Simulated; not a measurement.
The numbers below are computed, except where a source is named.
Fr3+, configuration [Hg] 6p3.5 6d0.5 (fractional occupations, a model configuration). Code: a radial shooting solver on a logarithmic mesh with Libxc functionals. Model: Dirac Kohn-Sham, PBE, spin-unpolarised, spherical densities, point nucleus; open shells are shared between the two j in proportion to 2j + 1.

Unscreened Slater integrals over Kohn-Sham orbitals (hartree). Large and small components are both included. Empty in this configuration: 7s1/2.

\begin{tabular}{lr}
integral & value \\ \hline
F0(6d5/2,6d5/2) & 0.30327 \\
F2(6d5/2,6d5/2) & 0.16513 \\
F4(6d5/2,6d5/2) & 0.11189 \\
F0(6d5/2,6d3/2) & 0.30719 \\
F2(6d5/2,6d3/2) & 0.16708 \\
G2(6d5/2,6d3/2) & 0.16683 \\
G4(6d5/2,6d3/2) & 0.11303 \\
F0(6d5/2,6p3/2) & 0.34503 \\
F2(6d5/2,6p3/2) & 0.16927 \\
G1(6d5/2,6p3/2) & 0.18390 \\
G3(6d5/2,6p3/2) & 0.11684 \\
F0(6d5/2,6p1/2) & 0.35376 \\
G3(6d5/2,6p1/2) & 0.095533 \\
F0(6d5/2,7s1/2) & 0.26584 \\
G2(6d5/2,7s1/2) & 0.10038 \\
F0(6d3/2,6d3/2) & 0.31132 \\
F2(6d3/2,6d3/2) & 0.16942 \\
F0(6d3/2,6p3/2) & 0.35168 \\
F2(6d3/2,6p3/2) & 0.17571 \\
G1(6d3/2,6p3/2) & 0.19775 \\
G3(6d3/2,6p3/2) & 0.12516 \\
F0(6d3/2,6p1/2) & 0.36112 \\
G1(6d3/2,6p1/2) & 0.16281 \\
F0(6d3/2,7s1/2) & 0.26805 \\
G2(6d3/2,7s1/2) & 0.095311 \\
F0(6p3/2,6p3/2) & 0.42380 \\
F2(6p3/2,6p3/2) & 0.23347 \\
F0(6p3/2,6p1/2) & 0.44422 \\
G2(6p3/2,6p1/2) & 0.23490 \\
F0(6p3/2,7s1/2) & 0.28885 \\
G1(6p3/2,7s1/2) & 0.038827 \\
F0(6p1/2,6p1/2) & 0.46957 \\
F0(6p1/2,7s1/2) & 0.29404 \\
G1(6p1/2,7s1/2) & 0.027455 \\
F0(7s1/2,7s1/2) & 0.24402 \\
\end{tabular}

Time and hardware: the run behind this needed 0.2 s on one thread (processor not recorded).
